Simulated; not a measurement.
Species: bromine monochloride, BrCl, net charge 0, singlet state. SMILES: BrCl
Coordinates optimised at B3LYP-D3(BJ)/def2-TZVP:
```xyz
2

Cl     0.0000     0.0000    -1.4574
Br     0.0000     0.0000     0.7079
```
Charge 0, spin multiplicity 1.

Wanted: vertical triplet-singlet gap, E(triplet) - E(singlet), in eV. Set-up: UHF or UKS for open shells; each state is the SCF solution reached for its charge and spin; spin-orbit terms left out; six Cartesian d functions in 6-31G* and its kin unless marked 5d; LANL2DZ with its own core potentials from Na on; non-relativistic. First-principles rows: single points at B3LYP-D3(BJ) geometries. Levels can end on unlike triplets.

```
species            coefficient  E at B3LYP/6-31G* with LANL2DZ past Ar, Eh  E at PBE/def2-TZVPD, Eh
-----------------  -----------  ---------------------------------------------------  --------------------------------
charge 0, triplet           +1                                           -473.24009                       -3033.69693
charge 0, singlet           -1                                           -473.32381                       -3033.77909
```

 1 Eh = 27.2114 eV.

Problem. Compute it at each level from the table.

Solution. 
- B3LYP/6-31G* with LANL2DZ past Ar: the sum of coefficient times E is 0.08372 Eh, or 2.278 eV. Result: 2.28 eV.
- PBE/def2-TZVPD: the sum of coefficient times E is 0.08216 Eh, or 2.236 eV. Result: 2.24 eV.
